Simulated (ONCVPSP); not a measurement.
# Building the ONCV potential for lithium (PBE, fully relativistic).

The input file (ONCVPSP 4.0.1):

```
# ATOM AND REFERENCE CONFIGURATION
# atsym  z   nc   nv     iexc    psfile
  Li 3.00    1    2        4      upf
#
#   n    l    f
    1    0    2.00
    2    0    0.75
    2    1    0.25
#
# PSEUDOPOTENTIAL AND OPTIMIZATION
# lmax
    2
#
#   l,   rc,      ep,       ncon, nbas, qcut
    0    2.85    0.00    4    9    1.90
    1    4.00    0.00    5    9    2.10
    2    3.30    0.16    4    8    2.50
#
# LOCAL POTENTIAL
# lloc, lpopt,  rc(5),   dvloc0
    4    5    2.35    0.00
#
# VANDERBILT-KLEINMAN-BYLANDER PROJECTORs
# l, nproj, debl
    0    3    3.60
    1    2    0.60
    2    1    1.30
#
# MODEL CORE CHARGE
# icmod, fcfact, rcfact
    0    0.00    0.00
#
# LOG DERIVATIVE ANALYSIS
# epsh1, epsh2, depsh
   -2.00    5.00    0.02
#
# OUTPUT GRID
# rlmax, drl
    6.00    0.01
#
# TEST CONFIGURATIONS
# ncnf
    3
# nvcnf
#   n    l    f
    2
    2    0    1.00
    2    1    0.00
#
    2
    2    0    0.50
    2    1    0.00
#
    2
    2    0    0.00
    2    1    1.00
#
```

Command:

```bash
oncvpspr.x < Li.dat > Li.out
```

Output (shortened: citation, most of the input echo, consistency checks and plot data are left out):

```
ONCVPSP  (Optimized Norm-Conservinng Vanderbilt PSeudopotential)
relativistic version 4.0.1

#   n    l    f        energy (Ha)
    1    0    2.00    -1.9200446D+00
    2    0    0.75    -1.1067934D-01
    2    1    0.25    -4.5004281D-02    -4.5008720D-02

Reference configufation results
  iterations    22
  all-electron total energy (Ha)   -7.43579542D+00

Begin loop to  construct optimized pseudo wave functions
and semi-local pseudopoentials for all angular momenta

   Wellstate for l =  0  n =  6 kap= -1
     eigenvalue =   3.4893
     asymptotic potential =   3.9893
     half-point radius =  5.2469

   Wellstate for l =  0  n =  8 kap= -1
     eigenvalue =   7.0893
     asymptotic potential =   7.5893
     half-point radius =  4.9961

Calculating optimized projector #   1

 for l=   0

    Fraction of norm inside rc  0.293354
    Optimizing pswf for qcut=   1.90 a_B^-1,  ecut=   1.81 Ha
    Residual kinetic energy error=  6.52D-04 Ha

    Energy error per electron        Cutoff
         Ha          eV             Ha
         0.01000     0.27211        0.29
         0.00100     0.02721        1.57
         0.00010     0.00272        9.42
         0.00001     0.00027       27.37

Calculating optimized projector #   2

 for l=   0

    Fraction of norm inside rc  0.157366
    Optimizing pswf for qcut=   1.90 a_B^-1,  ecut=   1.81 Ha
    Residual kinetic energy error=  7.45D-01 Ha

    Energy error per electron        Cutoff
         Ha          eV             Ha
         0.01000     0.27211       36.79
         0.00100     0.02721       45.26
         0.00010     0.00272       64.53
         0.00001     0.00027      103.43

Calculating optimized projector #   3

 for l=   0

    Fraction of norm inside rc  0.127089
    Optimizing pswf for qcut=   1.90 a_B^-1,  ecut=   1.81 Ha
    Residual kinetic energy error=  1.44D+00 Ha

    Energy error per electron        Cutoff
         Ha          eV             Ha
         0.01000     0.27211       11.79
         0.00100     0.02721       16.50
         0.00010     0.00272       45.99
         0.00001     0.00027       58.32

   Wellstate for l =  1  n =  4 kap= -2
     eigenvalue =   0.5550
     asymptotic potential =   1.0550
     half-point radius =  8.2663

Calculating optimized projector #   1

 for l=   1

    Fraction of norm inside rc  0.394636
    Optimizing pswf for qcut=   2.10 a_B^-1,  ecut=   2.21 Ha
    Residual kinetic energy error=  2.24D-04 Ha

    Energy error per electron        Cutoff
         Ha          eV             Ha
         0.01000     0.27211        0.74
         0.00100     0.02721        1.60
         0.00010     0.00272        3.18
         0.00001     0.00027       13.66

Calculating optimized projector #   2

 for l=   1

    Fraction of norm inside rc  0.306614
    Optimizing pswf for qcut=   2.10 a_B^-1,  ecut=   2.21 Ha
    Residual kinetic energy error=  1.05D-02 Ha

    Energy error per electron        Cutoff
         Ha          eV             Ha
         0.01000     0.27211        2.21
         0.00100     0.02721        4.83
         0.00010     0.00272       16.86
         0.00001     0.00027       20.26

   Wellstate for l =  1  n =  4 kap=  1
     eigenvalue =   0.5550

Calculating optimized projector #   1

 for l=   1

    Fraction of norm inside rc  0.394684
    Optimizing pswf for qcut=   2.10 a_B^-1,  ecut=   2.21 Ha
    Residual kinetic energy error=  2.24D-04 Ha

    Energy error per electron        Cutoff
         Ha          eV             Ha
         0.01000     0.27211        0.74
         0.00100     0.02721        1.60
         0.00010     0.00272        3.18
         0.00001     0.00027       13.66

Calculating optimized projector #   2

 for l=   1

    Fraction of norm inside rc  0.306635
    Optimizing pswf for qcut=   2.10 a_B^-1,  ecut=   2.21 Ha
    Residual kinetic energy error=  1.05D-02 Ha

    Energy error per electron        Cutoff
         Ha          eV             Ha
         0.01000     0.27211        2.21
         0.00100     0.02721        4.83
         0.00010     0.00272       16.86
         0.00001     0.00027       20.26

   Wellstate for l =  2  n =  3 kap= -3
     eigenvalue =   0.1600
     asymptotic potential =   0.6600
     half-point radius =  7.7818

Calculating optimized projector #   1

 for l=   2

    Fraction of norm inside rc  0.137789
    Optimizing pswf for qcut=   2.50 a_B^-1,  ecut=   3.12 Ha
    Residual kinetic energy error=  1.26D-05 Ha

    Energy error per electron        Cutoff
         Ha          eV             Ha
         0.01000     0.27211        0.67
         0.00100     0.02721        1.07
         0.00010     0.00272        2.16
         0.00001     0.00027        3.43

   Wellstate for l =  2  n =  3 kap=  2
     eigenvalue =   0.1600

Calculating optimized projector #   1

 for l=   2

    Fraction of norm inside rc  0.137791
    Optimizing pswf for qcut=   2.50 a_B^-1,  ecut=   3.12 Ha
    Residual kinetic energy error=  1.26D-05 Ha

    Energy error per electron        Cutoff
         Ha          eV             Ha
         0.01000     0.27211        0.67
         0.00100     0.02721        1.07
         0.00010     0.00272        2.16
         0.00001     0.00027        3.43

Construct Vanderbilt / Kleinmman-Bylander projectors

B matrix Hermiticity error, ll=  0  kap= -1
   1   2    9.0304D-06
   1   3   -8.5861D-05
   2   3   -4.3461D-05

  Orthonormal projector coefficients -6.9028E+01  3.5092E+00  1.9693E-01

B matrix Hermiticity error, ll=  1  kap= -2
   1   2   -1.8991D-06

  Orthonormal projector coefficients -6.5010E-01 -2.0278E-01

B matrix Hermiticity error, ll=  1  kap=  1
   1   2   -1.8996D-06

  Orthonormal projector coefficients -6.5026E-01 -2.0284E-01

 Orthonormal scalar projector coefficients, l =  1
 -6.5015E-01 -2.0280E-01 -3.8573E-10 -1.3372E-11

 Orthonormal spin-orbit projector coefficients, l =  1
  1.0802E-04  3.6428E-05 -4.7040E-06 -1.4696E-07

 Orthonormal scalar projector coefficients, l =  2
 -9.4607E-02 -3.0636E-10

 Orthonormal spin-orbit projector coefficients, l =  2
 -6.0057E-06  3.2173E-06

Pseudoatom total energy   -0.174395

Diagnostic tests using Vanderbilt-Kleinman-Bylander pseudopotentials
  relativistic with J = L +/- 1/2 projectors

   l  kap   rcore       rmatch      e in        delta e    norm test   slope test

   0  -1   2.8612600   2.9481340  -0.1106793  -0.0000001   1.0000165   1.0000080
run_diag_r: lschvkbbe ERROR   2   0  -1  60  3.48932066E+00  3.09038860E+00
   0  -1   2.8612600   2.9481340   3.4893207  -0.3989321   2.1160170   3.6844378
   0  -1   2.8612600   2.9481340   7.0893207   0.0000094   1.0001258   1.0001258

   1  -2   4.0238541   4.1460270  -0.0450043  -0.0000001   1.0000009   1.0000095
   1   1   4.0238541   4.1460270  -0.0450087   0.0000001   1.0000014   0.9999965
   1  -2   4.0238541   4.1460270   0.5549957   0.0000016   1.0000093   1.0000093
   1   1   4.0238541   4.1460270   0.5549765   0.0000016   1.0000093   1.0000093

   2  -3   3.3030022   3.4032885   0.1600000   0.0000008   1.0000005   1.0000005
   2   2   3.3030022   3.4032885   0.1599982   0.0000010   1.0000006   1.0000006

Diagnostic tests using Vanderbilt-Kleinman-Bylander pseudopotentials
  relativistic with scalar and spin-orbit non-local projectors

   l  kap   rcore       rmatch      e in        delta e    norm test   slope test

   0  -1   2.8612600   2.9481340  -0.1106793  -0.0000001   1.0000165   1.0000080
run_diag_r: lschvkbbe ERROR   2   0  -1  60  3.48932066E+00  3.09038860E+00
   0  -1   2.8612600   2.9481340   3.4893207  -0.3989321   2.1160170   3.6844378
   0  -1   2.8612600   2.9481340   7.0893207   0.0000094   1.0001258   1.0001258

   1  -2   4.0238541   4.1460270  -0.0450043  -0.0000001   1.0000009   1.0000095
   1   1   4.0238541   4.1460270  -0.0450087   0.0000001   1.0000014   0.9999965
   1  -2   4.0238541   4.1460270   0.5549957   0.0000016   1.0000093   1.0000093
   1   1   4.0238541   4.1460270   0.5549765   0.0000016   1.0000093   1.0000093

   2  -3   3.3030022   3.4032885   0.1600000   0.0000008   1.0000005   1.0000005
   2   2   3.3030022   3.4032885   0.1599982   0.0000010   1.0000006   1.0000006

Ghost test for J = L + 1/2

 Testing for bound ghosts
   n   l    E NL Schr. Eq   E Basis Diag.   E Cutoff

       0                      -48.689879     54.41  WARNING - GHOST(-)
   1   0       -0.110679       -0.105496     54.41

   2   1       -0.045004       -0.042868     24.31

 Testing for highly-localized positive-energy ghosts
       l    <radius>/rc     E Basis Diag.   E Cutoff

       0        0.757990        3.004510     54.41  WARNING - GHOST(+)

       0        0.367748       10.903310     54.41  WARNING - GHOST(+)

       0        0.414083       18.230494     54.41  WARNING - GHOST(+)

       0        0.345686       27.479413     54.41  WARNING - GHOST(+)

Ghost test for J = L - 1/2

 Testing for bound ghosts
   n   l    E NL Schr. Eq   E Basis Diag.   E Cutoff

       0                      -48.689879     54.41  WARNING - GHOST(-)
   1   0       -0.110679       -0.105496     54.41

   2   1       -0.045009       -0.042873     24.31

 Testing for highly-localized positive-energy ghosts
       l    <radius>/rc     E Basis Diag.   E Cutoff

       0        0.757990        3.004510     54.41  WARNING - GHOST(+)

       0        0.367748       10.903310     54.41  WARNING - GHOST(+)

       0        0.414083       18.230494     54.41  WARNING - GHOST(+)

       0        0.345686       27.479413     54.41  WARNING - GHOST(+)

Test configuration 0

   n   l kap    f        eae           eps        diff
   1   0  -1  2.0000   -1.92004463
   2   0  -1  0.7500   -0.11067934   -0.11067943   -9.03E-08
   2   1  -2  0.1667   -0.04500428   -0.04500435   -6.42E-08
   2   1   1  0.0833   -0.04500872   -0.04500865    7.50E-08

    Total energies and differences
      AE_ref= -7.43579542E+00  AE_tst= -7.43579542E+00  dif=  0.00E+00
      PS_ref= -1.74395337E-01  PS_tst= -1.74395337E-01  dif= -7.22E-16
      PSP excitation error=  7.22E-16

Test configuration 1

   n   l kap    f        eae           eps        diff
   1   0  -1  2.0000   -1.90561314
   2   0  -1  1.0000   -0.10562406   -0.10555382    7.02E-05
   2   1  -2  0.0000   -0.04005014   -0.04005014    0.00E+00
   2   1   1  0.0000   -0.04005443   -0.04005443    0.00E+00

    Total energies and differences
      AE_ref= -7.43579542E+00  AE_tst= -7.45219778E+00  dif= -1.64E-02
      PS_ref= -1.74395337E-01  PS_tst= -1.90789036E-01  dif= -1.64E-02
      PSP excitation error= -8.67E-06

Test configuration 2

   n   l kap    f        eae           eps        diff
   1   0  -1  2.0000   -2.04908989
   2   0  -1  0.5000   -0.19634889   -0.19540450    9.44E-04
   2   1  -2  0.0000   -0.12290297   -0.12290297    0.00E+00
   2   1   1  0.0000   -0.12291068   -0.12291068    0.00E+00

    Total energies and differences
      AE_ref= -7.43579542E+00  AE_tst= -7.37691255E+00  dif=  5.89E-02
      PS_ref= -1.74395337E-01  PS_tst= -1.15629583E-01  dif=  5.88E-02
      PSP excitation error=  1.17E-04

Test configuration 3

   n   l kap    f        eae           eps        diff
   1   0  -1  2.0000   -1.96093746
   2   0  -1  0.0000   -0.12299785   -0.12299785    0.00E+00
   2   1  -2  0.6667   -0.05745869   -0.05751518   -5.65E-05
   2   1   1  0.3333   -0.05746359   -0.05751966   -5.61E-05

    Total energies and differences
      AE_ref= -7.43579542E+00  AE_tst= -7.38652301E+00  dif=  4.93E-02
      PS_ref= -1.74395337E-01  PS_tst= -1.25169158E-01  dif=  4.92E-02
      PSP excitation error=  4.62E-05
```

Note: ghosts flagged at negative energy: s at -1324.9 eV; GHOST(+) flagged for s at 81.8 eV, s at 296.7 eV, s at 496.1 eV. A true bound ghost makes a file unfit for plane-wave use.

The run took about 6.9 s on one core of a shared server CPU.
